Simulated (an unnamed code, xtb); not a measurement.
# CH3LiOS: which of two structures lies lower

Structure a: a singlet given by its coordinates. Structure b: a singlet given by its coordinates. Both are isolated molecules in the gas phase, relaxed with B3LYP-D3(BJ)/6-311G**.

a (Å):

```json
{"atom": "C", "x (Å)": "-0.4109", "y (Å)": "1.3080", "z (Å)": "-1.3347"}
{"atom": "Li", "x (Å)": "0.2348", "y (Å)": "2.3666", "z (Å)": "0.6288"}
{"atom": "O", "x (Å)": "-1.0391", "y (Å)": "2.0988", "z (Å)": "-0.5789"}
{"atom": "S", "x (Å)": "1.8039", "y (Å)": "0.9799", "z (Å)": "-0.3014"}
{"atom": "H", "x (Å)": "1.4133", "y (Å)": "-0.0986", "z (Å)": "0.4108"}
{"atom": "H", "x (Å)": "-0.6244", "y (Å)": "0.2323", "z (Å)": "-1.3188"}
{"atom": "H", "x (Å)": "0.0596", "y (Å)": "1.6688", "z (Å)": "-2.2569"}
```

Close contacts (Å): C1–Li2 2.32, C1–O3 1.26, Li2–O3 1.78, Li2–S4 2.29, C1–H6 1.10, C1–H7 1.10, S4–H5 1.35.

b (Å):

```xyz
7

C     0.6444    1.1226   -0.2974
Li   -0.6688    0.8035   -2.3446
O    -0.6059    1.7657   -0.7894
S     1.1795   -0.0914   -1.5310
H    -0.9234    2.4203   -0.1604
H     1.3819    1.9162   -0.1612
H     0.4091    0.6531    0.6598
```

Close contacts (Å): C1–O3 1.49, C1–S4 1.81, Li2–O3 1.83, Li2–S4 2.21, C1–H6 1.09, C1–H7 1.09, O3–H5 0.96.

Energies in hartree; the thermal terms are from B3LYP-D3(BJ)/6-311G** harmonic frequencies (ideal gas, rigid rotor, one conformer each, 298.15 K, 1 atm) and include the zero-point energy:

```
                                a           b
E, CCSD(T)/def2-TZVPP  −520.240046  −520.249323
    zero-point energy     0.039572     0.044241
         H(298 K) − E     0.046149     0.050280
         G(298 K) − E     0.011282     0.016489
```

Task: Work out ΔE, ΔE₀, ΔH and ΔG for a → b in kJ/mol (1 Eh = 2625.50 kJ/mol) and the equilibrium ratio [b]/[a].

Result: 1. ΔE = −520.249323 − (−520.240046) = −0.009277 Eh = −24.36 kJ/mol.
2. ΔE₀ = ΔE + ΔZPE = −0.009277 + (+0.004669) Eh = −12.10 kJ/mol.
3. ΔH = ΔE + (+0.004131) Eh = −13.51 kJ/mol.
4. ΔG = ΔE + (+0.005207) Eh = −10.69 kJ/mol, so ΔS = (ΔH − ΔG)/T = −9.5 J/(mol K).
5. kT = 0.9442 mEh, so K = [b]/[a] = exp(−ΔG/kT) = exp(+4.31) ≈ 74.

Structure b is favoured at this temperature. An error of 4 kJ/mol in ΔG would change K by a factor of 5. Mirror images and further conformers aren't counted.

Other levels gave ΔE = −7.5 (B3LYP-D3(BJ)/6-311G**); −27.1 (HF/def2-TZVPP); −29.9 (MP2/def2-TZVPP) kJ/mol. The correlated steps freeze 7 core orbitals; the last core shell of Li is correlated, in a basis made for valence electrons. Programs: unnamed code.

The unnamed code was a development build.
